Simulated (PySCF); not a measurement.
**Question.** What does the PBE0-D3(BJ)/def2-SVP structure of Ag(CNMe)Cl (`C[N+]#[C-]->[Ag][Cl]`) look like in three dimensions? (Singlet state.)

**Answer.** 
```
atom  x, y, z in Å
Ag1   -0.0075    0.0132   -2.7975
C2    -0.0050    0.0046   -0.7796
N3     0.0018   -0.0027    0.3831
C4     0.0042   -0.0088    1.7906
H5     0.2888    0.9845    2.1654
H6     0.7245   -0.7536    2.1574
H7    -0.9988   -0.2620    2.1622
Cl8   -0.0080    0.0249   -5.0815
```

Any rigid rotation of these coordinates is as good. Atoms count from 1 in this order. The 5 heavy atoms lie on one line within 0.05 Å. The C–N distances run from 1.163 Å (C2–N3) to 1.407 Å (N3–C4), a spread of 0.244 Å.

Bonds between heavy atoms (Å): Ag1–C2 2.018, Ag1–Cl8 2.284, C2–N3 1.163, N3–C4 1.407.

Computed with PBE0-D3(BJ)/def2-SVP geometry optimisation, gas phase, def2 core potentials past Kr in PySCF 2.14.0.

Point group: C3v (every atom within 0.08 Å of its image). No frequency check.

Timing: the PBE0-D3(BJ)/def2-SVP geometry optimisation behind this (8 atoms in its input) needed 19 s of wall time on one thread (processor not recorded).
